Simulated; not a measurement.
**Which method gave which barrier?**

Saddle point of C₃H₉Ga, closed shell (C₃H₉Ga ([CH3][Ga]([CH3])[CH3]) → C₂H₅Ga ([CH2][Ga][CH3]) + CH₄; bonds formed: C2–H4; bonds broken: Ga1–C2, C3–H4), PBE0-D4/def2-TZVP structure:

Ga1  (-0.471, 0.285, -0.507)
C2  (1.409, -0.635, 0.401)
C3  (-0.901, -1.442, -1.064)
H4  (0.229, -1.291, 0.000)
C5  (-0.831, 1.935, 0.472)
H6  (1.819, -1.643, 0.528)
H7  (2.127, -0.096, -0.223)
H8  (1.372, -0.175, 1.391)
H9  (-0.153, -1.908, -1.706)
H10  (-1.909, -1.789, -1.290)
H11  (0.009, 2.625, 0.373)
H12  (-1.731, 2.422, 0.094)
H13  (-0.969, 1.711, 1.532)
(Å)

Computed with an electronic-structure code (basis: def2-TZVPP, with def2-QZVPP for the basis limit); correlated methods freeze the cores. Filled d shells of the heavier atoms are correlated. The def2 sets are not built for correlating such inner shells, so the correlated values are less sure here. Extrapolation: Hartree–Fock as exp(−7.88 √X), correlation as X^−2.97. Four methods, as single points on the PBE0-D4 structures, gave these electronic barriers from the start structure: 3.100, 3.293, 3.477, 4.323 eV.

**Question.** The methods were, in alphabetical order, HF, MP2, PBE-D4, r2SCAN-D4. Which gave which? (Judge from chemistry; the calculation decides.)

**Answer.** The calculation gives: PBE-D4 3.100; r2SCAN-D4 3.293; MP2 3.477; HF 4.323 eV. For comparison, CCSD(T) at an estimated basis limit (MP2 extrapolated from triple and quadruple zeta, plus CCSD(T) − MP2 in triple zeta) gives 3.476 eV.

No T1 diagnostic of these runs exceeds 0.014. The restricted Hartree–Fock reference is unstable towards an unrestricted one at one or more of these structures.

Labels in which every atom is bracketed show which atoms are joined, not bond orders.

For scale, one of the runs: CCSD(T)/def2-TZVPP, 267 basis functions, launched by `dft run in.yaml --threads 8 --pin off --events-out ev --progress --plain --max-ram 19148MiB`. Hardware: 8 CPU threads of an Intel Xeon Platinum 8488C, shared host. Wall time 89 s; peak host memory 6.9 GiB.
